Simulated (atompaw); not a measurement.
# Scattering properties, PAW (atompaw) potential for lutetium (Lu)

```json
{"Element": "lutetium", "Generator": "atompaw 4.2.0.5", "Type": "PAW", "Functional": "PBEsol", "Relativity": "scalar-relativistic", "Frozen core": "[Kr] 4d10 5s2", "Valence charge": "23", "Reference configuration": "4f13 5p6 5d2 6s2 6p0", "Partial waves": "6s (bound): rc 2.60 bohr; 6s channel at 2.85 Ry: rc 2.60 bohr; 5p (bound): rc 1.70 bohr; 6p (bound, empty): rc 2.05 bohr; 5d (bound): rc 2.60 bohr; 5d channel at 0.45 Ry: rc 2.60 bohr; 4f (bound): rc 1.30 bohr; 4f channel at 2.95 Ry: rc 1.30 bohr", "Local potential": "bessel scheme, radius 2.15 bohr", "Core correction": "smooth core density matched at 2.55 bohr", "Augmentation charge": "sinc compensation charge, radius 2.60 bohr; PAW radius 2.60 bohr; waves and projectors: custom rrkj vanderbiltortho"}
```

The phase is arctan(r·u′/u) with u = r·R(r), unwrapped; energies in Ry, scanned from -5 to 5 Ry. A pole is an energy at which the radial function vanishes at the test radius. The pseudo phase is shifted by a multiple of π to meet the all-electron one at the reference energy, and phase errors are pseudo minus all-electron; the curves can meet again beyond the range given. Levels narrower than the energy grid can be missing from the lists of poles.

| channel | radius (bohr) | reference energy (Ry) | poles, all-electron | poles, pseudo | unbroken range about the reference energy with phases within 0.05 rad | phase error 1 Ry above the reference energy (rad) |
| --- | --- | --- | --- | --- | --- | --- |
| s | 2.61 | -0.37 | -4.75, 2.82 | 2.83 | above -4.5 | -0.003 |
| p | 2.61 | -0.10 | -2.40, 4.52 | -2.40, 4.54 | the whole range | +0.001 |
| d | 2.61 | -0.21 | 0.65 | 0.65 | the whole range | +0.000 |
| f | 2.61 | -1.24 | -1.21, 4.09 | -1.21, 4.11 | the whole range | +0.002 |

Phases in the p channel:

| E (Ry) | all-electron | pseudo |
| --- | --- | --- |
| -5.00 | 1.376 | 1.376 |
| -4.52 | 1.360 | 1.360 |
| -4.04 | 1.338 | 1.338 |
| -3.56 | 1.299 | 1.299 |
| -3.08 | 1.193 | 1.193 |
| -2.60 | -1.142 | -1.142 |
| -2.12 | -1.700 | -1.700 |
| -1.64 | -1.782 | -1.782 |
| -1.16 | -1.841 | -1.841 |
| -0.68 | -1.910 | -1.910 |
| -0.20 | -2.011 | -2.011 |
| 0.28 | -2.196 | -2.196 |
| 0.76 | -2.623 | -2.623 |
| 1.24 | -3.502 | -3.501 |
| 1.72 | -4.135 | -4.134 |
| 2.20 | -4.395 | -4.394 |
| 2.68 | -4.521 | -4.520 |
| 3.16 | -4.596 | -4.595 |
| 3.64 | -4.647 | -4.646 |
| 4.12 | -4.686 | -4.684 |
| 4.60 | -4.717 | -4.716 |

The atompaw run behind this took 44 s (wall time) on one thread (processor not recorded).
